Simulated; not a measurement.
Reactions of CH$_{5}$ClOSSn, SMILES `C[O][SnH]([SH])[Cl]`.

Gas-phase electronic energies from the program, PBE0-D4/def2-TZVP geometries. CCSD(T)/CBS adds triple-zeta CCSD(T) − MP2 to the extrapolated MP2 energy (def2 sets, frozen cores). DFT in def2-TZVPP. def2 core potentials past Kr. For Ge, Sn outer-core shells are correlated without core-valence functions, which leaves a few kJ/mol of doubt a bond. Scalar relativity is left out up to krypton. One conformer a species, not always the lowest.

```json
{"reaction": "`C[O][SnH]([SH])[Cl]` + `[NH2][AlH][Cl]` → `[SH][SnH2][Cl]` + `C[O][Al]([NH2])[Cl]`", "r2SCAN-D4 (kJ/mol)": "-103", "MP2/CBS(def2) (kJ/mol)": "-96", "ωB97M-V (kJ/mol)": "-104", "ωB97X-V (kJ/mol)": "-101"}
{"reaction": "`C[O][SnH]([SH])[Cl]` + `COC(C)Cl` → `C[O][SnH]([Cl])[Cl]` + `COC(C)S`", "r2SCAN-D4 (kJ/mol)": "-22", "MP2/CBS(def2) (kJ/mol)": "-25", "ωB97M-V (kJ/mol)": "-25", "ωB97X-V (kJ/mol)": "-26"}
{"reaction": "`C[O][SnH]([SH])[Cl]` + `C[O][GeH]([F])[C]#N` → `C[O][SnH]([SH])[O]C` + `N#[C][GeH]([F])[Cl]`", "r2SCAN-D4 (kJ/mol)": "42", "MP2/CBS(def2) (kJ/mol)": "43", "ωB97M-V (kJ/mol)": "43", "ωB97X-V (kJ/mol)": "43"}
{"reaction": "`C[O][SnH]([SH])[Cl]` + `CCO[SiH2]C` → `C[O][SnH]([CH3])[SH]` + `CCO[SiH2]Cl`", "r2SCAN-D4 (kJ/mol)": "1", "MP2/CBS(def2) (kJ/mol)": "-9", "ωB97M-V (kJ/mol)": "-2", "ωB97X-V (kJ/mol)": "-1"}
```

**Question.** Give the CCSD(T)/CBS values in the same order. (Estimate.)

**Answer.** Computed: -97, -25, 42, -5 kJ/mol.

Largest T1 diagnostic: 0.014, for `C[O][SnH]([SH])[O]C`.

Wall-clock times of runs on species here (6 to 15 atoms): PBE0-D4/def2-TZVPP single point (13 runs), 1.1 to 9.5 s each on 2 to 4 threads, plus one NVIDIA H100 GPU for 3 of the runs; PBE0-D4/def2-TZVP vibrational analysis (10 runs), 23 s to 5.1 min each on 2 to 4 threads. They ran on various AMD EPYC, Arm Neoverse and Intel Xeon processors (where recorded). Some hosts and some GPUs were shared, and the program was a development build.
